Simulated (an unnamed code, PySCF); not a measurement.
Gas-phase reaction R1 + R2 → P1, each structure at its B3LYP-D3(BJ)/def2-TZVP stationary point, reached from a drawn start (curvature not checked).
R1: C6H6 (SMILES c1ccccc1), charge 0, multiplicity 1.
R2, H2O (SMILES O) (charge 0, multiplicity 1, Z-matrix in Å and degrees):
```
O
H 1 0.9627
H 1 0.9627 2 105.24
```
P1, C6H8O (SMILES O.c1ccccc1) (charge 0, multiplicity 1):
```xyz
15

C     -1.2840     0.5363    -0.5745
C     -0.1772     1.3791    -0.5755
C      1.1068     0.8428    -0.5746
C      1.2840    -0.5363    -0.5745
C      0.1772    -1.3791    -0.5755
C     -1.1068    -0.8428    -0.5746
H     -2.2824     0.9538    -0.5695
H     -0.3151     2.4529    -0.5776
H      1.9676     1.4988    -0.5721
H      2.2824    -0.9538    -0.5695
H      0.3151    -2.4529    -0.5776
H     -1.9676    -1.4988    -0.5721
O      0.0000     0.0000     2.6952
H     -0.0539    -0.7533     2.0964
H      0.0539     0.7533     2.0964
```

P less R. No zero-point or thermal terms. One arrangement of each flexible species, with no search for the lowest. No counterpoise correction.

Cores are frozen in the correlated methods. CBS: X⁻³ extrapolation of the correlation energy, Hartree–Fock from the larger set.

The values were computed with the unnamed code with Gaussian orbitals; PySCF for the D3/D4 terms. Each number belongs to the level named beside it.

The comparison value is -146.5 meV (MP2/CBS(aug-cc-pVTZ, aug-cc-pVQZ) + ΔCCSD(T)/aug-cc-pVDZ). It is a level with limits of its own, not the exact answer.

Task: Order these levels by how close they come to the comparison value for the reaction energy, closest first: B3LYP-D4/def2-TZVPPD, PBE-D4/def2-TZVPPD, HF/aug-cc-pVDZ, revPBE/def2-TZVPPD, BLYP-D4/def2-TZVPPD. Give each level's value less the comparison value.

Result: PBE-D4/def2-TZVPPD (6.9 meV), B3LYP-D4/def2-TZVPPD (20.7 meV), BLYP-D4/def2-TZVPPD (31.6 meV), HF/aug-cc-pVDZ (110.4 meV), revPBE/def2-TZVPPD (150.0 meV)
